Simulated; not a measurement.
The dubnium ion Db2+, 103 electrons, occupied as [Rn] 5f11.5 6d4 7s1.5 (fractional occupations, a model configuration). All-electron calculation, Dirac Kohn-Sham, PBE, spin-unpolarised, spherical densities, finite nucleus; open shells fill j = l - 1/2 first; Fermi nuclear charge, rms radius 5.96 fm (estimated from 0.836 A^(1/3) + 0.57 fm). Program: a radial shooting solver on a logarithmic mesh with Libxc functionals.

X-ray form factor f0, the Fourier transform of the density (f0(0) = 103):

sin(theta)/lambda (1/angstrom),f0 (electrons)
0.05,101.850
0.1,98.719
0.15,94.349
0.2,89.468
0.25,84.554
0.3,79.838
0.4,71.292
0.5,64.004
0.6,57.885
0.8,48.417
1,41.514
1.25,35.097
1.5,30.078
2,22.302

Run time: the run behind this took 0.23 s of wall time on one thread (processor not recorded).
